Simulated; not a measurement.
Species: the protactinium ion Pa+. Configuration: [Rn] 5f2 6d0.5 7s1.5 (fractional occupations, a model configuration).

Calculated with a radial shooting solver on a logarithmic mesh with Libxc functionals: scalar-relativistic Kohn-Sham, SCAN, spin-polarised, spherical densities, finite nucleus; open shells are filled with parallel spins first (spin-orbit coupling, left out, can overturn this in heavy ions); meta-GGA in the generalised Kohn-Sham scheme; Fermi nuclear charge, rms radius 5.6995 fm.

Energy parts (hartree):
part                       energy
total                 -27194.5205
kinetic                31802.8998
electron-nucleus      -68657.2638
Hartree                10123.8111
exchange-correlation    -463.9677

Orbitals (lengths in bohr, moments of r in powers of bohr; <r^-3> diverges for s and p1/2):
1s up: occ. 1; eigenvalue (hartree) -4153.367
1s down: occ. 1; eigenvalue (hartree) -4153.367
2s up: occ. 1; eigenvalue (hartree) -774.8738
2s down: occ. 1; eigenvalue (hartree) -774.8732
2p up: occ. 3; eigenvalue (hartree) -646.3979; <r^-3> 45370
2p down: occ. 3; eigenvalue (hartree) -646.3974; <r^-3> 45370
3s up: occ. 1; eigenvalue (hartree) -195.6528
3s down: occ. 1; eigenvalue (hartree) -195.6474
3p up: occ. 3; eigenvalue (hartree) -159.7262; <r^-3> 10970
3p down: occ. 3; eigenvalue (hartree) -159.7202; <r^-3> 10970
3d up: occ. 5; eigenvalue (hartree) -127.8570; <r^-3> 1228
3d down: occ. 5; eigenvalue (hartree) -127.8516; <r^-3> 1228
4s up: occ. 1; eigenvalue (hartree) -49.96042
4s down: occ. 1; eigenvalue (hartree) -49.95551
4p up: occ. 3; eigenvalue (hartree) -38.17204; <r^-3> 2864
4p down: occ. 3; eigenvalue (hartree) -38.16737; <r^-3> 2864
4d up: occ. 5; eigenvalue (hartree) -26.04643; <r^-3> 292.2
4d down: occ. 5; eigenvalue (hartree) -26.04068; <r^-3> 292.2
4f up: occ. 7; eigenvalue (hartree) -13.17600; <r^-3> 64.68
4f down: occ. 7; eigenvalue (hartree) -13.16720; <r^-3> 64.69
5s up: occ. 1; eigenvalue (hartree) -11.20752
5s down: occ. 1; eigenvalue (hartree) -11.19530
5p up: occ. 3; eigenvalue (hartree) -7.60443; <r^-3> 658.7
5p down: occ. 3; eigenvalue (hartree) -7.58498; <r^-3> 660.5
5d up: occ. 5; eigenvalue (hartree) -3.72797; <r^-3> 54.45
5d down: occ. 5; eigenvalue (hartree) -3.69174; <r^-3> 54.81
5f up: occ. 2; eigenvalue (hartree) -0.34241; <r^-3> 4.746
6s up: occ. 1; eigenvalue (hartree) -1.94603
6s down: occ. 1; eigenvalue (hartree) -1.93386
6p up: occ. 3; eigenvalue (hartree) -1.08814; <r^-3> 104.1
6p down: occ. 3; eigenvalue (hartree) -1.06794; <r^-3> 106.2
6d up: occ. 0.5; eigenvalue (hartree) -0.32346; <r^-3> 4.290
7s up: occ. 1; eigenvalue (hartree) -0.37605
7s down: occ. 0.5; eigenvalue (hartree) -0.31591

The highest occupied level is 7s down at -8.596 eV. The electron density at the nucleus is 6.295e+06 e/bohr^3 (large components only). The spin density at the nucleus is 148.0 e/bohr^3 (1s 0.5, 2s -0.6, 3s -3.8, 4s 3.5, 5s -5.0, 6s 28.6, 7s 124.8).

Empty levels of this run are not shown, since the potential may be unsettled where no density lies.

Run time: the calculation behind this needed 0.73 s of wall time on one thread (processor not recorded).
